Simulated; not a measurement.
The numbers below are computed, except where a source is named.
Ionisation ladder of chromium, from Cr I to Cr XXII. Each ion is in the ground configuration listed by NIST, and IE = E(next ion) - E(this ion). Level of theory: Dirac Kohn-Sham, BLYP, spin-unpolarised, spherical densities, finite nucleus; open shells fill j = l - 1/2 first; Fermi nuclear charge, rms radius 3.6452 fm (a radial shooting solver on a logarithmic mesh with Libxc functionals).

| species | configuration | E (hartree) | IE, Delta-SCF (eV) | -e(HOMO) (eV) | HOMO | <r> HOMO (bohr) | IE, NIST (eV) | kind | error (eV) |
|---|---|---|---|---|---|---|---|---|---|
| Cr I | [Ar] 3d5 4s1 | -1050.84204 | 6.965 | 2.789 | 3d5/2 | 1.53 | 6.767 | exp. | +0.198 |
| Cr II | [Ar] 3d5 | -1050.58609 | 16.020 | 9.863 | 3d5/2 | 1.43 | 16.486 | exp. | -0.466 |
| Cr III | [Ar] 3d4 | -1049.99735 | 30.776 | 22.893 | 3d3/2 | 1.23 | 30.96 | exp. | -0.183 |
| Cr IV | [Ar] 3d3 | -1048.86637 | 48.378 | 39.140 | 3d3/2 | 1.11 | 49.16 | semi-emp. | -0.782 |
| Cr V | [Ar] 3d2 | -1047.08850 | 68.407 | 58.018 | 3d3/2 | 1.02 | 69.46 | semi-emp. | -1.053 |
| Cr VI | [Ar] 3d1 | -1044.57459 | 90.564 | 79.149 | 3d3/2 | 0.955 | 90.635 | exp. | -0.071 |
| Cr VII | [Ar] | -1041.24642 | 160.42 | 148.02 | 3p3/2 | 0.874 | 160.3 | semi-emp. | +0.1 |
| Cr VIII | [Ne] 3s2 3p5 | -1035.35096 | 185.85 | 172.98 | 3p3/2 | 0.852 | 184.8 | semi-emp. | +1.1 |
| Cr IX | [Ne] 3s2 3p4 | -1028.52092 | 212.18 | 198.87 | 3p3/2 | 0.832 | 209.5 | semi-emp. | +2.7 |
| Cr X | [Ne] 3s2 3p3 | -1020.72335 | 239.34 | 225.63 | 3p3/2 | 0.813 | 244.5 | semi-emp. | -5.2 |
| Cr XI | [Ne] 3s2 3p2 | -1011.92764 | 268.92 | 254.76 | 3p1/2 | 0.790 | 270.8 | semi-emp. | -1.9 |
| Cr XII | [Ne] 3s2 3p1 | -1002.04515 | 297.65 | 283.19 | 3p1/2 | 0.773 | 297 | semi-emp. | +1.0 |
| Cr XIII | [Ne] 3s2 | -991.10666 | 355.99 | 341.56 | 3s1/2 | 0.762 | 354.7 | semi-emp. | +1.3 |
| Cr XIV | [Ne] 3s1 | -978.02421 | 384.90 | 370.39 | 3s1/2 | 0.750 | 384.16 | semi-emp. | +0.7 |
| Cr XV | [Ne] | -963.87939 | 1013.2 | 969.45 | 2p3/2 | 0.255 | 1011.6 | semi-emp. | +1.6 |
| Cr XVI | [He] 2s2 2p5 | -926.64467 | 1102.5 | 1057.4 | 2p3/2 | 0.250 | 1097 | semi-emp. | +5.3 |
| Cr XVII | [He] 2s2 2p4 | -886.12967 | 1194.2 | 1147.9 | 2p3/2 | 0.245 | 1188 | semi-emp. | +6.2 |
| Cr XVIII | [He] 2s2 2p3 | -842.24214 | 1288.3 | 1240.9 | 2p3/2 | 0.240 | 1295 | semi-emp. | -6.5 |
| Cr XIX | [He] 2s2 2p2 | -794.89628 | 1395.8 | 1346.9 | 2p1/2 | 0.233 | 1395 | semi-emp. | +1.3 |
| Cr XX | [He] 2s2 2p1 | -743.60252 | 1494.6 | 1444.9 | 2p1/2 | 0.229 | 1495 | semi-emp. | -0.5 |
| Cr XXI | [He] 2s2 | -688.67858 | 1637.6 | 1596.0 | 2s1/2 | 0.264 | 1634.1 | semi-emp. | +3.5 |
| Cr XXII | [He] 2s1 | -628.49803 | 1717.9 | 1678.8 | 2s1/2 | 0.261 | 1721.2 | theory | -3.3 |

Reference values: NIST Atomic Spectra Database (exp. = measured, semi-emp. = semi-empirical, theory = theoretical value adopted there). Errors are taken from the NIST values before rounding. The ionisation energy per charge of the ion left behind rises most, in proportion, at Cr XV ([Ne]), from 27.493 to 67.547 eV. Against the entries that are not theoretical the mean signed error is -0.1 % and the largest +2.9 %. Spin polarisation and multiplet splitting are left out, so open shells lie too high by an amount that depends on their filling.

Beside tabulated values, note that spin-unpolarised runs miss the spin-polarisation part of the exchange energy of open shells.

Cost: 23 timed runs behind this took 0.02 to 0.09 s of wall time each (median 0.05 s), on one thread (processor not recorded).
